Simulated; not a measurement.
Q: Species: At XXXIV. Configuration: [Kr] 4d10 4f6. All-electron calculation, Dirac Kohn-Sham, PBE, spin-unpolarised, spherical densities, finite nucleus; open shells fill j = l - 1/2 first; Fermi nuclear charge, rms radius 5.5391 fm. Program: a radial shooting solver on a logarithmic mesh with Libxc functionals.

Spin-orbit splittings of the eigenvalues, e(l+1/2) - e(l-1/2), with zeta = 2 splitting/(2l+1) and mean radii in bohr:

| shell | occ. | splitting (eV) | zeta (eV) | <r> j=l-1/2 | <r> j=l+1/2 |
|---|---|---|---|---|---|
| 2p | 6 | ? | ? | 0.05196 | 0.06125 |
| 3p | 6 | 590.2 | 393.5 | 0.1555 | 0.1721 |
| 3d | 10 | 124.2 | 49.69 | 0.1491 | 0.1541 |
| 4p | 6 | 164.2 | 109.4 | 0.3480 | 0.3771 |
| 4d | 10 | 32.61 | 13.04 | 0.3705 | 0.3789 |
| 4f | 6 | 8.900 | 2.543 | 0.3565 | 0.3602 |
| 5p | 0 | 58.58 | 39.05 | 0.6563 | 0.6964 |

Estimate the 2p splitting.

A: 2600 eV (zeta = 1733 eV).

Timing: the calculation behind this needed 0.1 s (wall time) on one thread (processor not recorded).
